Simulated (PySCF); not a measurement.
Can point charges reproduce the dipole moment of `FC1=CC=CN=C1` (3-fluoropyridine)?

Coordinates (PBE0-D3(BJ)/def2-SVP, Å) and charges (e) from the PBE0/pcSseg-1 density (PySCF):

```
atom       x       y       z  Mulliken      IAO  Hirshfeld  ESP-fitted
  F1   2.386   0.171   0.051   -0.2628  -0.2568    -0.0738     -0.1511
  C2   1.071  -0.010   0.013   +0.2243  +0.2691    +0.0838     -0.0252
  C3   0.211   1.079   0.028   -0.0924  -0.1662    -0.0499     +0.1168
  C4  -1.156   0.818  -0.010   -0.1726  -0.1685    -0.0456     -0.5376
  C5  -1.584  -0.509  -0.060   +0.1384  -0.0235    +0.0104     +0.4378
  N6  -0.748  -1.544  -0.076   -0.4053  -0.2615    -0.1562     -0.6376
  C7   0.557  -1.304  -0.040   +0.0858  -0.0497    -0.0015     +0.3425
  H8   0.614   2.093   0.068   +0.1252  +0.1716    +0.0638     +0.1248
  H9  -1.881   1.635   0.000   +0.1121  +0.1631    +0.0596     +0.2154
 H10  -2.654  -0.743  -0.089   +0.1165  +0.1570    +0.0535     +0.0457
 H11   1.245  -2.157  -0.053   +0.1307  +0.1655    +0.0562     +0.0684
```

Q: Form Σ q r in debye for every column and set it beside the full dipole.

A: The full density gives (-0.62, 1.96, 0.05) D, 2.05 D in size; dipole vectors point from the negative to the positive end.

```csv
scheme,μx,μy,μz,size (D),share of the full size (%),angle to the full dipole (°)
Mulliken,-1.71,1.11,-0.01,2.04,99,39
IAO,-1.79,1.29,0.00,2.20,107,37
Hirshfeld,-0.43,0.98,0.02,1.07,52,6
ESP-fitted,-0.63,1.96,0.05,2.06,100,0
```

Q: Which set comes closest?

A: Length of the difference vector: ESP-fitted 0.02 D, Hirshfeld 1.00 D, IAO 1.35 D, Mulliken 1.38 D. Closest: ESP-fitted. ESP charges are fitted to the potential around the molecule, whose slowest-falling term is the dipole's. The schemes that divide the density aren't constrained to reproduce the dipole.

Q: What is left for the Hirshfeld atoms' own dipoles?

A: The Hirshfeld atoms' densities add up to the full density, so μ = Σ q r + Σ (atomic dipoles). The atomic dipoles sum to (-0.62, 1.96, 0.05) − (-0.43, 0.98, 0.02) = (-0.19, 0.98, 0.03) D, 1.00 D in size.

Q: With the origin at the mean of the coordinates, (-0.176, -0.043, -0.015) Å, which are the largest single terms, by size, of the ESP-fitted dipole along the direction of the full one?

A: N6 +3.86, C4 -2.88, C7 -2.34, H9 +2.18, H8 +1.08 D; all 11 atoms together +2.06 D. The single terms depend on the origin, their sum doesn't.

Q: Give the size of the full dipole in other units.

A: 2.05 D = 0.808 au = 0.428 e·Å = 6.85 × 10⁻³⁰ C·m.

Isolated species at its PBE0-D3(BJ)/def2-SVP geometry, gas phase.

The run behind these numbers computed NMR shieldings as well. Time: 18 s wall. Hardware: Arm Neoverse N1, one thread, no GPU (shared host).
